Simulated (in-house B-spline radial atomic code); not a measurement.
The outermost shell (largest non-relativistic mean radius) with and without relativity; Dirac values are averaged over j. Computed with a B-spline radial code for spherical atoms: non-relativistic Hartree-Fock and Dirac-Hartree-Fock, averages of the configuration (point nuclei without relativity, finite nuclei with it).

For ions that NIST doesn't list, the configuration is carried over from the isoelectronic series.

```
 ion      configuration  outermost shell  radius non-relativistic (bohr)  radius Dirac (bohr)  radius change (%)  level non-relativistic (eV)  level Dirac (eV)  spin-orbit splitting (eV)
 O4+           [He] 2s2               2s                         0.93594              0.93503          -0.097072                     -111.314           -111.41                          -
Sn4+          [Kr] 4d10               4d                          1.0591               1.0653            0.59191                      -78.275           -77.321                     1.1566
Hf4+          [Xe] 4f14               5p                          1.3599               1.3119            -3.5334                      -80.617             -83.6                     8.5809
Fm4+          [Rn] 5f10               6p                          1.6061               1.4947             -6.932                      -69.860           -76.183                     18.363
Ds4+  [Rn] 5f14 6d5 7s1               7s                          2.6781               2.1973            -17.952                      -40.076           -50.112                          -
```

Cost: 10 timed runs behind this took 0.02 to 2.1 s of wall time each (median 0.24 s), on one thread (processor not recorded).
